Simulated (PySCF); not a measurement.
CH5GaO2S, SMILES C[S][Ga]([OH])[OH]. Atoms are numbered in the order given.

```xyz
10

Ga    -0.0090    -0.5984     0.0000
O      0.9935    -2.0791     0.0000
H      0.5007    -2.9093     0.0000
O     -1.8055    -0.6361     0.0000
H     -2.2087    -1.5129     0.0000
S      0.9217     1.3812     0.0000
C     -0.5987     2.4371     0.0000
H     -1.5109     1.8279     0.0000
H     -0.5808     3.0714     0.8966
H     -0.5808     3.0714    -0.8966
```

Geometry optimised at B3LYP-D3(BJ)/def2-SVP. The structure was generated by enumeration; whether it is a known compound was not checked. One conformer was computed; it need not be the lowest.

Two levels are set side by side: PBE/pcSseg-1 (PySCF) and B3LYP/pcSseg-1 (PySCF). GIAO shifts against H2O (¹⁷O), H2S (³³S), TMS (¹H), TMS (¹³C) at the same level; non-relativistic, no solvent, atoms listed together averaged. Differences are taken from unrounded values.

| quantity | B3LYP | PBE | PBE minus B3LYP |
|---|---|---|---|
| δ(³³S) of S6 (ppm) | 48.1 | 67.9 | 19.8 |
| δ(¹³C) of C7 (ppm) | 15.5 | 15.4 | -0.1 |

Rough cost on one machine, each run with all the roots and properties that it gave: B3LYP against PBE within a factor of 2.
